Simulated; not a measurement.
A geometry optimisation was started from the structure below. H6O3Si2 (intended: SMILES O[SiH](O)O[SiH3]), torsions set: O1-Si2-O4-Si5 = -120 deg, H6-O1-Si2-O3 = -60 deg, O1-Si2-O3-H8 = 120 deg.

```xyz
11

O      1.3501     0.0498     2.1330
Si     0.0480    -0.5044     1.1621
O     -1.0680     0.7804     0.9270
O      0.6648    -1.0307    -0.3573
Si    -0.0964    -0.0541    -1.5528
H      1.7472     0.7954     1.6164
H     -0.6206    -1.6129     1.8649
H     -1.0967     0.9109    -0.0542
H      0.3985    -0.4487    -2.8798
H     -1.5547    -0.2511    -1.5216
H      0.2278     1.3654    -1.3378
```
Charge 0, spin multiplicity 1.

Level of theory: PBE/def2-TZVP, restricted.

After 68 energy evaluations the energy has fallen by 20.8 kcal/mol and the intended bonds are there. The end point (C1): minimum. The set torsions now read 56, -41, 150°.

Final geometry:
```xyz
11

O      1.4614     0.1394     1.5977
Si    -0.0429    -0.3413     1.1344
O     -1.1471     0.3466     2.1532
O     -0.4423     0.1153    -0.3986
Si     0.0584     0.0103    -1.9741
H      1.5577     1.0670     1.8652
H     -0.0173    -1.8214     1.2089
H     -2.0193     0.5292     1.7718
H      0.5762    -1.3602    -2.2749
H     -1.1192     0.3022    -2.8436
H      1.1345     1.0129    -2.2400
```

Bonds are judged by distance (1.2 times the sum of covalent radii, 1.32 for bridging hydrogen, 1.5 where pieces are held stiffly; atoms across a flat four-ring of two O, N, S or halogen bridges, and doubly bridged s-block atoms, are not joined).
